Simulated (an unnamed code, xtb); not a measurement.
One start, two levels: C3H10Ge, drawn as C[CH](C)[GeH3].

```xyz
14

C      0.8346    -1.2737    -0.1141
Ge     0.0490     1.2832    -1.1285
C     -0.7178     0.0697     1.3461
C     -0.3583    -0.3193    -0.0872
H      0.5975    -2.1985     0.4537
H      1.0681    -1.5592    -1.1618
H      1.7301    -0.7938     0.3359
H      0.3815     0.8783    -2.5872
H      1.2667     2.0080    -0.5007
H     -1.1790     2.2288    -1.1192
H      0.1346     0.5871     1.8367
H     -0.9770    -0.8360     1.9347
H     -1.5976     0.7477     1.3456
H     -1.2326    -0.8223    -0.5538
```
Charge 0, spin multiplicity 1.

With GFN2-xTB (xtb 6.7.1) the first stationary point (minimum) lies 3.13 kcal/mol below the start; the intended bonds are there; point group Cs.

**Question.** What does PBE0/def2-TZVP, restricted in the unnamed code give from the same start?

**Answer.** The same connectivity: the first stationary point (minimum) lies 1.36 kcal/mol below the start; the intended bonds are there; point group Cs.
Bond lengths (Å): C1–C4 1.523, C1–H5 1.095, C1–H6 1.093, C1–H7 1.094, Ge2–C4 1.971, Ge2–H8 1.541, Ge2–H9 1.542, Ge2–H10 1.541, C3–C4 1.523, C3–H11 1.094, C3–H12 1.095, C3–H13 1.093, C4–H14 1.096; angles (°): C4–C1–H5 110.8, C4–C1–H6 112.1, C4–C1–H7 111.3, H5–C1–H6 107.6, H5–C1–H7 107.2, H6–C1–H7 107.6, C4–Ge2–H8 110.7, C4–Ge2–H9 109.6, C4–Ge2–H10 110.7, H8–Ge2–H9 108.5, H8–Ge2–H10 108.7, H9–Ge2–H10 108.5, C4–C3–H11 111.3, C4–C3–H12 110.8 (the first ones only). The multiplicity was held at 1; other spin states were not compared, and one may lie lower.
PBE0: Another start of this set ends 16.9 kcal/mol lower at this level ([CH3][GeH]([CH3])[CH3]; C3v). Bonds are judged by distance (1.2 times the sum of covalent radii, 1.32 for bridging hydrogen, 1.5 where pieces are held stiffly; atoms across a flat four-ring of two O, N, S or halogen bridges, and doubly bridged s-block atoms, are not joined).
